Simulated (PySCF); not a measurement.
B3LYP has the VWN-RPA correlation part, as in Gaussian. 

The numbers are results of B3LYP-D3(BJ)/def2-TZVP in PySCF 2.14.0, not measurements.

```python
import json, numpy as np
from pyscf import gto, dft
from fastk import lowrank_exchange
atoms = """
C      1.469127     0.460270    -0.983575
N      0.567737     0.695958    -0.135543
C     -0.257335    -0.425143     0.314018
N     -1.674434    -0.189742     0.155287
H      2.095101     1.273251    -1.347318
H      1.667495    -0.541680    -1.388768
H     -0.049485    -0.569422     1.376751
H      0.006315    -1.352975    -0.212069
H     -1.947434     0.648986     0.655019
H     -1.899741    -0.041164    -0.821753
"""
def scf(charge, spin, dm0=None):
    mol = gto.M(atom=atoms, basis='def2-tzvp', ecp={}, charge=charge, spin=spin, verbose=4, max_memory=1680)
    mf = dft.KS(mol, xc='b3lyp').density_fit(auxbasis="def2-universal-jkfit")
    mf.disp = 'd3bj'
    mf.grids.level = 3
    mf.conv_tol = 1e-8
    mf.max_cycle = 60
    mf.kernel(dm0)
    if not mf.converged:
        mf = mf.newton().run(mf.mo_coeff, mf.mo_occ).undo_soscf()
    return mf
mf = scf(0, 0)
lowrank_exchange(mf)  # same exchange matrices as the stock routine, built faster for response steps
e, occ = np.ravel(mf.mo_energy), np.ravel(mf.mo_occ)
ev = 27.211386245988
occupied, empty = np.sort(e[occ > 0]) * ev, np.sort(e[occ == 0]) * ev
print("highest occupied levels (eV):", np.round(occupied[-6:], 3))
print("lowest empty levels (eV):", np.round(empty[:6], 3))
res = dict(converged=bool(mf.converged), energy=mf.e_tot, dispersion=float(mf.get_dispersion()) if mf.do_disp() else 0.0, nlc=bool(mf.do_nlc()), nao=mf.mol.nao, cycles=mf.cycles,
           occupied=occupied[-8:].tolist(), empty=empty[:8].tolist(), dipole=mf.dip_moment().tolist(), s2=float(mf.spin_square()[0]),
           mulliken=mf.mulliken_pop(verbose=3)[1].tolist(), meta_lowdin=mf.mulliken_meta(verbose=3)[1].tolist())
mf.grids = dft.gen_grid.Grids(mf.mol).set(level=1).build()  # coarser grid for the response steps
res["stable_to_uks"] = bool(mf.stability(internal=False, external=True, return_status=True)[3])
json.dump(res, open("result.json", "w"))
```

Output (fastk is a local helper that only speeds up exchange builds; the second block of atomic charges is the meta-Löwdin one):

```
nuclear repulsion = 120.202331131287
number of shells = 68
number of NR pGTOs = 232
number of NR cGTOs = 160
basis = def2-tzvp
ecp = {}

******** <class 'pyscf.df.df_jk.DFRKS'> ********
method = DFRKS
initial guess = minao
damping factor = 0
level_shift factor = 0
DIIS = <class 'pyscf.scf.diis.CDIIS'>
diis_start_cycle = 1
diis_space = 8
diis_damp = 0
SCF conv_tol = 1e-08
SCF conv_tol_grad = None
SCF max_cycles = 60
direct_scf = False
XC library pyscf.dft.libxc version 7.1.2
    S. Lehtola, C. Steigemann, M. J. T. Oliveira, and M. A. L. Marques,  SoftwareX 7, 1–5 (2018)
XC functionals = b3lyp
    P. J. Stephens, F. J. Devlin, C. F. Chabalowski, and M. J. Frisch,  J. Phys. Chem. 98, 11623 (1994)
radial grids:
    Treutler-Ahlrichs [JCP 102, 346 (1995); DOI:10.1063/1.469408] (M4) radial grids

becke partition: Becke, JCP 88, 2547 (1988); DOI:10.1063/1.454033
grids dens level: 3
symmetrized grids: False
small_rho_cutoff = 0
Initial guess from minao.
tot grids = 114888
******** <class 'pyscf.df.df.DF'> ********
auxbasis = def2-universal-jkfit
Calc dispersion correction with DFTD3.
Parameters: xc=b3lyp, version=d3bj, atm=False
init E= -189.666758898696
  HOMO = -0.293257683436923  LUMO = -0.0894189926054736  gap/eV = 5.54673
cycle= 1 E= -189.339935377749  delta_E= 0.327  |g|= 0.426  |ddm|= 2.17
  HOMO = -0.16763896493186  LUMO = 0.0120052033613831  gap/eV = 4.88837
cycle= 2 E= -189.285162911472  delta_E= 0.0548  |g|= 0.662  |ddm|= 0.964
  HOMO = -0.252839016339729  LUMO = -0.0221741519647551  gap/eV = 6.27671
cycle= 3 E= -189.379779550119  delta_E= -0.0946  |g|= 0.117  |ddm|= 0.608
  HOMO = -0.254822198978758  LUMO = -0.0263358073002991  gap/eV = 6.21743
cycle= 4 E= -189.382217524303  delta_E= -0.00244  |g|= 0.052  |ddm|= 0.0855
  HOMO = -0.254439117272977  LUMO = -0.0267023992950826  gap/eV = 6.19703
cycle= 5 E= -189.382755985061  delta_E= -0.000538  |g|= 0.012  |ddm|= 0.0348
  HOMO = -0.25470669799212  LUMO = -0.025115281915987  gap/eV = 6.24750
cycle= 6 E= -189.382785550115  delta_E= -2.96e-05  |g|= 0.00312  |ddm|= 0.0107
  HOMO = -0.254750063782517  LUMO = -0.0255776129031275  gap/eV = 6.23610
cycle= 7 E= -189.382787790736  delta_E= -2.24e-06  |g|= 0.000538  |ddm|= 0.00272
  HOMO = -0.25475635284708  LUMO = -0.0255239956484843  gap/eV = 6.23773
cycle= 8 E= -189.382787853572  delta_E= -6.28e-08  |g|= 0.000191  |ddm|= 0.000517
  HOMO = -0.254746832490707  LUMO = -0.0255142992820794  gap/eV = 6.23773
cycle= 9 E= -189.382787861322  delta_E= -7.75e-09  |g|= 4.83e-05  |ddm|= 0.000131
  HOMO = -0.254753275878173  LUMO = -0.0255205440138369  gap/eV = 6.23774
Extra cycle  E= -189.382787860762  delta_E= 5.61e-10  |g|= 6.96e-05  |ddm|= 8.78e-05
converged SCF energy = -189.382787860762
highest occupied levels (eV): [-12.486 -11.876 -10.425  -8.813  -7.394  -6.932]
lowest empty levels (eV): [-0.694  1.081  1.597  2.246  2.521  3.011]
Calc dispersion correction with DFTD3.
Parameters: xc=b3lyp, version=d3bj, atm=False
Dipole moment(X, Y, Z, Debye):  0.82303, -0.17200, -1.10394
 ** Mulliken atomic charges  **
charge of    0C =     -0.15962
charge of    1N =     -0.17719
charge of    2C =      0.02074
charge of    3N =     -0.47273
charge of    4H =      0.12037
charge of    5H =      0.07509
charge of    6H =      0.11113
charge of    7H =      0.07517
charge of    8H =      0.20725
charge of    9H =      0.19979
 ** Mulliken atomic charges  **
charge of    0C =     -0.08797
charge of    1N =     -0.24744
charge of    2C =     -0.00180
charge of    3N =     -0.50061
charge of    4H =      0.11966
charge of    5H =      0.07850
charge of    6H =      0.12106
charge of    7H =      0.08428
charge of    8H =      0.21961
charge of    9H =      0.21469
tot grids = 35432
rhf_real2complex: lowest eigs of H = [0.16613353 0.19674352 0.24065694]
<class 'pyscf.df.df_jk.DFRKS'> wavefunction is stable in the real -> complex stability analysis
rhf_external: lowest eigs of H = [0.11625941 0.1304941  0.18755518]
<class 'pyscf.df.df_jk.DFRKS'> wavefunction is stable in the RHF/RKS -> UHF/UKS stability analysis
```

Cost: around 30 core-seconds (rough).
